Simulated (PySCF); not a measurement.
Match the calculated data to a structure.

All candidates are C5H9NO.

| technique | computed result |
| --- | --- |
| NMR, other nuclei | isotropic shieldings of nuclei other than C and H, by class: 148 (1 N), -35 (1 O) ppm [GIAO B97-2/pcSseg-2] |
| 1H NMR | chemical shifts (computed TMS as zero) by class: 7.04 (1 H), 6.95 (1 H), 5.98 (1 H), 3.09 (3 H), 3.04 (3 H) ppm [GIAO B97-2/pcSseg-2] |
| 13C NMR | chemical shifts (computed TMS as zero) by class: 168.6 (1 C), 139.4 (1 C), 133.3 (1 C), 37.6 (1 C), 35.4 (1 C) ppm [GIAO B97-2/pcSseg-2] |
| Rotational structure | rotational constants A, B, C: 4.831, 2.011, 1.448 GHz [PBE0-D3(BJ)/def2-TZVP] |
| Dipole | 3.66 D [B97-2/pcSseg-2] |

Gas-phase values; electronic properties from PySCF, density fitting. Levels stand in brackets. Geometry: PBE0-D3(BJ)/def2-TZVP, one conformer, isolated molecule. NMR classes are plain means over equivalent atoms (diastereotopic ones count apart unless rotation or inversion swaps them), as if these changed places fast.

Question: Which candidate is it?
A. `O=C1CCCCN1`
B. `CC(C)(C)N=C=O`
C. `C=CC(=O)N(C)C`
D. `CN(C)/C=C/C=O`

Answer: C. It is `C=CC(=O)N(C)C`. Numbering: `[CH2:1]=[CH:2][C:3](=[O:4])[N:5]([CH3:6])[CH3:7]`. Its formula, C5H9NO, gives 2 degrees of unsaturation: 0 rings and 2 π bonds in the structure found. 5 carbons fall into 5 classes; from least to most shielded: amide carbonyl carbon [C3] (168.6 ppm), terminal =CH2 carbon [C1] (139.4 ppm), alkene CH carbon [C2] (133.3 ppm), N-methyl carbon [C6] (37.6 ppm), N-methyl carbon [C7] (35.4 ppm). Hydrogen classes from least to most shielded: 1 H on a terminal =CH2 carbon, C1 (7.04 ppm), 1 H on an alkene CH carbon, C2 (6.95 ppm), 1 H on a terminal =CH2 carbon, C1 (5.98 ppm), 3 H on an N-methyl carbon, C7 (3.09 ppm, a mean of values up to 2.8 ppm apart in this geometry), 3 H on an N-methyl carbon, C6 (3.04 ppm, a mean of values up to 0.9 ppm apart in this geometry). The other shieldings belong to: 148 ppm, amide nitrogen [N5]; -35 ppm, amide oxygen [O4]. By its constants the optimised geometry is an asymmetric top.

The others, at the same levels:
- `CC(C)(C)N=C=O` fails: it has 3 carbon classes against 5; its computed 13C shifts are 128.7 (1 C), 58.5 (1 C), 34.2 (3 C) ppm, 1H shifts are 1.29 (9 H) ppm and rotational constant A is 4.610 GHz (against 4.831 GHz).
- `O=C1CCCCN1` fails: its computed 13C shifts are 173.4 (1 C), 46.8 (1 C), 35.3 (1 C), 27.4 (1 C), 26.3 (1 C) ppm, 1H shifts are 4.77 (1 H), 3.30 (2 H), 2.23 (2 H), 1.74 (2 H), 1.69 (2 H) ppm and smallest rotational constant is 1.748 GHz (against 1.448 GHz).
- `CN(C)/C=C/C=O` fails: it has 4 carbon classes against 5; its computed 13C shifts are 189.6 (1 C), 155.5 (1 C), 102.0 (1 C), 42.3 (2 C) ppm, 1H shifts are 9.65 (1 H), 7.82 (1 H), 5.05 (1 H), 2.84 (6 H) ppm and rotational constant A is 6.374 GHz (against 4.831 GHz).

Each candidate is one conformer, not necessarily the lowest. The conformers computed, where there is a choice (atom-mapped SMILES and torsion angles):
- `[CH2:1]=[CH:2][C:3](=[O:4])[N:5]([CH3:6])[CH3:7]`: C1–C2–C3–O4 8°, C2–C3–N5–C6 3°
- `[CH3:1][C:2]([CH3:3])([CH3:4])[N:5]=[C:6]=[O:7]`: C1–C2–N5–C6 -58°
- `[CH3:1][N:2]([CH3:3])/[CH:4]=[CH:5]/[CH:6]=[O:7]`: C1–N2–C4–C5 -2°, C4–C5–C6–O7 1°

The conformers of `O=C1CCCCN1` aren't listed.

Wall-clock times with 16 atoms in the input: B97-2/pcSseg-2 NMR shielding (4 runs), 67 to 99 s each; PBE0-D3(BJ)/def2-TZVP geometry optimisation (4 runs), 5.6 to 8.3 min each. They ran on one thread of AMD EPYC 7R43 or Arm Neoverse V1. This isn't a like-for-like benchmark. The hosts were shared with other jobs, which can slow a run.
